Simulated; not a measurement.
Input:

Input:
```yaml
crystal:
  periodic: [false, false, false]
  atoms:
    - {symbol: C, position_ang: [-0.56687313, 0.45164240, -0.01738260]}
    - {symbol: F, position_ang: [0.52970873, -0.26358262, 0.01653168]}
    - {symbol: H, position_ang: [-1.36613982, -0.33761083, -0.04448949]}
basis:
  gaussian:
    orbitals: def2-TZVP
hamiltonian:
  xc: {name: r2SCAN}
relax: {f_tol: 0.003, max_steps: 100}
```

Q: Which total energy does the run end on?

A: -138.39459 Eh (r2SCAN/def2-TZVP). The basis has 68 functions.
